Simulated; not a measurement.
Reaction (ligand exchange at the Sb–C bond): `[SH][GaH][CH2][SbH2]` + `C=N` → `C=[N][SbH2]` + `[CH3][GaH][SH]`

Gas-phase electronic energies from the program, PBE0-D4/def2-TZVP geometries. CCSD(T)/CBS is the MP2 limit (def2-TZVPP, def2-QZVPP) plus CCSD(T) − MP2 in def2-TZVPP, frozen cores. This one scheme is used for every species. DFT in def2-TZVPP. HSE06 is defined as in plane-wave codes. def2 core potentials past Kr. For Ga, Sb outer-core shells are correlated without core-valence functions, which leaves a few kJ/mol of doubt a bond. Scalar relativity is left out up to krypton. Each species was taken in one conformer, which may not be the lowest.

| level | ΔE (kcal/mol) | difference from CCSD(T)/CBS |
| --- | --- | --- |
| PBE0-D4 | 2.6 | -1.1 |
| PBE | 0.3 | -3.4 |
| revPBE | -0.3 | -4.0 |
| r2SCANh | 1.4 | -2.3 |
| r2SCAN0 | 2.0 | -1.7 |
| HSE06 | 1.7 | -2.0 |
| RPA@PBE/def2-TZVPP | 3.2 | -0.5 |
| MP2/def2-TZVPP | 3.7 | 0.0 |
| HF/CBS(def2) | 0.1 | -3.6 |
| CCSD/CBS(def2) | 3.5 | -0.2 |
| CCSD(T)/CBS | 3.7 | 0 |

Largest T1 diagnostic among the species: 0.015.

Leaving LDA and LC-ωPBE aside and taking each functional with its dispersion term where it has one, the values, not all of them listed here, spread over 3.4 kcal/mol, from BLYP-D4 to PBE-QIDH. LDA lies +1.5 kcal/mol from PBE without D4. From r2SCAN to r2SCAN0 (25 % exact exchange), in def2-TZVPP and without D4, ΔE moves by +1.1 kcal/mol. The D4 term adds +1.7 kcal/mol with B3LYP and +1.0 kcal/mol with PBE0; it sums over pairs of atoms, weighted by their polarisabilities, and B3LYP, whose exchange is more repulsive, gets the larger term.

CCSD(T)/CBS has its own doubt, a few kJ/mol and more with outer-core shells, so smaller differences from it don't rank the levels.

B3LYP here is the variant with VWN-RPA as its local correlation; programs differ in this.

Wall times of runs on species here (5 to 10 atoms): BLYP-D4/def2-TZVPP single point (4 runs), 0.9 to 3.4 s each; LC-wPBE/def2-TZVPP single point (2 runs), 2.2 to 4.4 s each; MP2/def2-QZVPP single point (3 runs), 12 to 37 s each; PBE0-D4/def2-TZVP vibrational analysis (4 runs), 11 s to 4.4 min each. They ran on 2 to 4 threads of Arm Neoverse V1 (where recorded). Some hosts were shared with other jobs. The program was a development build.
